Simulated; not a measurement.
Input:

```yaml
crystal:
  periodic: [false, false, false]
  atoms:
    - { symbol: B, position_ang: [0.0, 0.0, 0.0] }
    - { symbol: H, position_ang: [0.0, 0.0, 1.54] }
    - { symbol: F, position_ang: [1.1431, 0.0, -0.66] }
    - { symbol: F, position_ang: [-1.1431, 0.0, -0.66] }
    - { symbol: "N", position_ang: [0.0773, -1.7539, 0.5833] }
    - { symbol: H, position_ang: [-0.441, -2.5119, 0.0539] }
    - { symbol: H, position_ang: [0.64, -2.0009, 1.4471] }
    - { symbol: H, position_ang: [0.0395, -0.8969, 1.5631] }
basis:
  gaussian: { orbitals: cc-pVDZ }
hamiltonian:
  xc: b3lyp
relax:
  f_tol: 0.15
  max_steps: 25
  restrain:
    - { distance: [0, 4], at: 2.75, k: 30.0 }
    - { distance: [7, 1], at: 1.86, k: 30.0 }
    - { distance: [0, 1], at: 1.19, k: 30.0 }
    - { distance: [7, 4], at: 1.06, k: 30.0 }
```

Command:

```bash
$ dft run input.yaml --threads 2 --pin off --max-ram 3072MiB --backend cpu --events-out ev --progress --plain --runs-dir out
```

Hardware: 2 threads of Arm Neoverse V2, on a shared host.

Question: Roughly how long does this run take, and how much memory?

Answer: 17 s, with a peak of 0.13 GiB, for 14 ionic steps.
